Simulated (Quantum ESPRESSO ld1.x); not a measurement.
The numbers below are computed, except where a source is named.
The curium ion Cm2+, configuration [Rn] 5f8. Level of theory: scalar-relativistic Kohn-Sham, Slater X-alpha with alpha = 1, spin-unpolarised, spherical densities, point nucleus (ld1.x of Quantum ESPRESSO 7.5). Some entries of the table are withheld. Estimate them.

orbital,occ.,eigenvalue (eV),r(max) (bohr)
1s,2,-129468,0.007477
2s,2,-24709.0,0.04502
2p,6,(1),(2)
3s,2,-6361.29,0.1277
3p,6,-5123.89,0.1316
3d,10,-4128.05,0.1077
4s,2,-1684.06,(3)
4p,6,-1279.39,(4)
4d,10,-899.001,0.3070
4f,14,-504.436,0.2636
5s,2,-395.984,0.5801
5p,6,-267.409,0.6465
5d,10,-139.270,0.7230
6s,2,(5),1.221
6p,6,-41.4102,1.469
5f,8,-22.7061,0.8988
7s,0,-15.9527,2.876
6d,0,-15.2577,2.064

Answer. 
(1) 2p eigenvalue (eV): -20209.4
(2) 2p r(max) (bohr): 0.03898
(3) 4s r(max) (bohr): 0.2833
(4) 4p r(max) (bohr): 0.3048
(5) 6s eigenvalue (eV): -71.9899

The run behind this needed 0.74 s of wall time on one thread (processor not recorded).
